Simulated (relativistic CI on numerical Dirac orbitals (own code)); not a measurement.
**Electric-dipole transitions in Th XXXIX**

These numbers are calculated, not measured: Dirac-Coulomb-Breit CI, KLI orbitals optimised for each configuration, a model potential for QED, unscaled Slater integrals (own radial code, finite nucleus).

CI space (outside the closed core [Ar] 3d10): 4s2.4p6.4d10.4f6, 4s2.4p6.4d9.4f7, 4s2.4p6.4d10.4f5.5s, 4s2.4p5.4d10.4f7, 4s2.4p6.4d10.4f5.5p, 4s2.4p6.4d10.4f4.5s2, 4s2.4p6.4d10.4f4.5s.5p, 4s2.4p6.4d10.4f5.6p, 4p6.4d10.4f8. Levels of other configurations are missing.

```
λ vac (nm)                       Lower                            Upper   A (s⁻¹)        gf  Branching (%)
    3.8255   4s2.4p6.4d10.4f6 5D_0 [1]      4s2.4p6.4d9.4f7 5F°_1 [376]  2.46e+09  1.62e-03           23.9
    3.9319   4s2.4p6.4d10.4f6 5D_1 [2]      4s2.4p6.4d9.4f7 7D°_2 [366]  5.16e+09  5.97e-03           43.9
    3.9555   4s2.4p6.4d10.4f6 7F_2 [3]      4s2.4p6.4d9.4f7 5P°_3 [400]  1.02e+10  1.67e-02           57.9
    3.9803   4s2.4p6.4d10.4f6 7F_2 [3]      4s2.4p6.4d9.4f7 5G°_3 [373]  5.31e+09  8.82e-03           33.3
    3.9903   4s2.4p6.4d10.4f6 5D_1 [2]      4s2.4p6.4d9.4f7 5G°_2 [330]  9.97e+09  1.19e-02           54.6
    3.9911   4s2.4p6.4d10.4f6 7F_3 [5]      4s2.4p6.4d9.4f7 5P°_3 [400]  3.01e+09  5.04e-03           17.1
    3.9925   4s2.4p6.4d10.4f6 7F_2 [3]      4s2.4p6.4d9.4f7 7D°_2 [366]  2.08e+09  2.48e-03           17.7
    4.0054   4s2.4p6.4d10.4f6 3H_6 [4]      4s2.4p6.4d9.4f7 3I°_7 [383]  5.06e+09  1.83e-02           51.8
    4.0054   4s2.4p6.4d10.4f6 7F_3 [5]      4s2.4p6.4d9.4f7 7P°_4 [385]  2.00e+09  4.34e-03           30.2
    4.0066   4s2.4p6.4d10.4f6 3H_6 [4]      4s2.4p6.4d9.4f7 5G°_6 [382]  4.45e+08  1.39e-03           10.7
    4.0132   4s2.4p6.4d10.4f6 7F_3 [5]      4s2.4p6.4d9.4f7 5F°_4 [377]  1.55e+09  3.38e-03           18.7
    4.0164   4s2.4p6.4d10.4f6 7F_3 [5]      4s2.4p6.4d9.4f7 5G°_3 [373]  2.95e+09  5.00e-03           18.5
    4.0198   4s2.4p6.4d10.4f6 7F_4 [6]      4s2.4p6.4d9.4f7 7H°_5 [393]  7.74e+09  2.06e-02           46.3
    4.0274   4s2.4p6.4d10.4f6 3H_6 [4]      4s2.4p6.4d9.4f7 5G°_6 [365]  1.85e+09  5.85e-03           23.7
    4.0300   4s2.4p6.4d10.4f6 7F_5 [7]      4s2.4p6.4d9.4f7 7H°_5 [393]  8.94e+08  2.40e-03            5.3
    4.0311   4s2.4p6.4d10.4f6 7F_3 [5]      4s2.4p6.4d9.4f7 5G°_4 [364]  5.79e+09  1.27e-02           59.6
    4.0315   4s2.4p6.4d10.4f6 7F_3 [5]  4s2.4p6.4d10.4f5.5s 5G°_4 [363]  1.69e+09  3.71e-03           54.8
    4.0377   4s2.4p6.4d10.4f6 7F_4 [6]      4s2.4p6.4d9.4f7 5F°_4 [377]  2.54e+09  5.58e-03           30.6
    4.0409   4s2.4p6.4d10.4f6 7F_4 [6]      4s2.4p6.4d9.4f7 5G°_3 [373]  1.38e+09  2.36e-03            8.7
    4.0466   4s2.4p6.4d10.4f6 7F_4 [6]      4s2.4p6.4d9.4f7 5G°_5 [369]  1.22e+09  3.28e-03           20.5
    4.0522   4s2.4p6.4d10.4f6 7F_2 [3]      4s2.4p6.4d9.4f7 5G°_3 [331]  1.02e+09  1.76e-03           16.0
    4.0527   4s2.4p6.4d10.4f6 7F_2 [3]      4s2.4p6.4d9.4f7 5G°_2 [330]  1.94e+09  2.39e-03           10.6
    4.0901   4s2.4p6.4d10.4f6 7F_3 [5]      4s2.4p6.4d9.4f7 5G°_2 [330]  1.88e+09  2.36e-03           10.3
    4.0920   4s2.4p6.4d10.4f6 7F_5 [7]      4s2.4p6.4d9.4f7 7G°_6 [351]  2.06e+09  6.71e-03           33.5
    4.0977   4s2.4p6.4d10.4f6 3H_6 [4]      4s2.4p6.4d9.4f7 5G°_5 [327]  2.50e+09  6.94e-03           33.1
    4.1033   4s2.4p6.4d10.4f6 3H_6 [4]      4s2.4p6.4d9.4f7 7G°_7 [326]  6.72e+08  2.55e-03           17.6
    4.1052  4s2.4p6.4d10.4f6 3F_2 [10]      4s2.4p6.4d9.4f7 5G°_3 [373]  1.48e+09  2.61e-03            9.3
    4.1088   4s2.4p6.4d10.4f6 7F_4 [6]      4s2.4p6.4d9.4f7 7F°_5 [336]  2.06e+09  5.74e-03           37.5
    4.1108   4s2.4p6.4d10.4f6 7F_4 [6]  4s2.4p6.4d10.4f5.5s 3I°_5 [334]  8.49e+08  2.37e-03           37.2
    4.1121   4s2.4p6.4d10.4f6 7F_2 [3]      4s2.4p6.4d9.4f7 7D°_3 [321]  8.11e+08  1.44e-03           12.9
    4.1194   4s2.4p6.4d10.4f6 7F_5 [7]      4s2.4p6.4d9.4f7 7F°_5 [336]  7.89e+08  2.21e-03           14.4
    4.1217   4s2.4p6.4d10.4f6 7F_5 [7]      4s2.4p6.4d9.4f7 9D°_4 [333]  1.59e+09  3.65e-03           25.3
    4.1249   4s2.4p6.4d10.4f6 7F_4 [6]      4s2.4p6.4d9.4f7 5G°_5 [327]  1.01e+09  2.83e-03           13.3
    4.1295  4s2.4p6.4d10.4f6 7F_5 [15]      4s2.4p6.4d9.4f7 7H°_5 [393]  1.40e+09  3.94e-03            8.4
    4.1337  4s2.4p6.4d10.4f6 7F_4 [13]      4s2.4p6.4d9.4f7 5H°_5 [388]  1.75e+09  4.92e-03           28.8
    4.1356   4s2.4p6.4d10.4f6 7F_5 [7]      4s2.4p6.4d9.4f7 5G°_5 [327]  8.70e+08  2.45e-03           11.5
    4.1398  4s2.4p6.4d10.4f6 7F_5 [15]      4s2.4p6.4d9.4f7 3H°_6 [386]  2.41e+09  8.06e-03           33.1
    4.1524  4s2.4p6.4d10.4f6 7F_4 [13]      4s2.4p6.4d9.4f7 5G°_5 [369]  8.09e+08  2.30e-03           13.6
    4.1652  4s2.4p6.4d10.4f6 7F_5 [15]      4s2.4p6.4d9.4f7 5G°_6 [365]  1.52e+09  5.15e-03           19.5
    4.1689   4s2.4p6.4d10.4f6 7F_2 [3]      4s2.4p6.4d9.4f7 5P°_2 [308]  1.75e+09  2.28e-03           36.8
    4.1798  4s2.4p6.4d10.4f6 7F_4 [13]      4s2.4p6.4d9.4f7 5D°_4 [354]  1.13e+09  2.65e-03           16.0
    4.2020  4s2.4p6.4d10.4f6 3G_3 [12]      4s2.4p6.4d9.4f7 5G°_3 [331]  1.77e+09  3.28e-03           27.6
    4.2174  4s2.4p6.4d10.4f6 3H_5 [18]      4s2.4p6.4d9.4f7 5D°_4 [354]  1.44e+09  3.46e-03           20.4
    4.3112  4s2.4p6.4d10.4f6 7F_5 [15]      4s2.4p6.4d9.4f7 9D°_6 [316]  1.08e+09  3.90e-03           28.1
    4.3149   4s2.4p6.4d10.4f6 7F_6 [9]      4s2.4p6.4d9.4f7 9D°_5 [305]  1.29e+09  3.97e-03           41.1
```

Terms are leading LS components. Brackets give the number of a level in order of energy, since labels repeat. The list gives strong lines, with weight on those to low levels, without lines whose two gauges differ by over a factor of 2.5, among the lowest 400 of 9685 levels, so that lines to higher ones, which can be the strongest, are missing. Levels whose partners in the same complex of configurations lie outside the list can be far off, and so can their lines. Rates are taken at the computed energies, electric ones in the length gauge.

At this charge energies of transitions that change n are usually good to better than 1 %, and those within a shell (Δn = 0) to a few per cent. Terms inside the open d or f shell come out 10 to 20 % too wide with unscaled integrals.

LS names give the leading component of a level, which can be under half, so a name can repeat, a term be missing and a line seem to break the LS rules.

Time and hardware: the run behind this took 9.7 s of wall time on one thread (processor not recorded).
